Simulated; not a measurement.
The numbers below are computed, except where a source is named.
All-electron atom: the nobelium ion No4+ in [Rn] 5f12 (the NIST ground configuration). Level of theory: Dirac Kohn-Sham, BLYP, spin-unpolarised, spherical densities, finite nucleus; open shells are shared between the two j in proportion to 2j + 1; Fermi nuclear charge, rms radius 5.9 fm (estimated from 0.836 A^(1/3) + 0.57 fm) (a radial shooting solver on a logarithmic mesh with Libxc functionals).

Radial electron density D(r) = 4 pi r^2 rho(r):

| r (bohr) | D(r) (e/bohr) |
|---|---|
| 0.0005662 | 20.57 |
| 0.0007612 | 29.73 |
| 0.001015 | 41.84 |
| 0.001365 | 58.20 |
| 0.001821 | 78.21 |
| 0.002448 | 102.4 |
| 0.003265 | 127.6 |
| 0.004389 | 151.2 |
| 0.005854 | 166.3 |
| 0.007871 | 168.7 |
| 0.0105 | 158.8 |
| 0.01411 | 146.9 |
| 0.01882 | 151.1 |
| 0.02531 | 177.8 |
| 0.03376 | 201.4 |
| 0.04538 | 190.0 |
| 0.06053 | 166.1 |
| 0.08138 | 183.7 |
| 0.1085 | 199.7 |
| 0.1459 | 152.0 |
| 0.1946 | 135.9 |
| 0.2617 | 150.1 |
| 0.349 | 95.72 |
| 0.4692 | 56.45 |
| 0.6259 | 53.33 |
| 0.8415 | 36.41 |
| 1.122 | 21.07 |
| 1.509 | 10.22 |
| 2.012 | 3.133 |
| 2.706 | 0.4502 |
| 3.609 | 0.02678 |
| 4.852 | 0.0003844 |

D(r) has 4 maxima, at r = 0.00715, 0.0360, 0.102, 0.245 bohr, and minima at 0.0155, 0.0635, 0.178 bohr, inside which lie 2.14, 10.78, 30.33 electrons.

Run time: the run behind this took 0.28 s of wall time on one thread (processor not recorded).
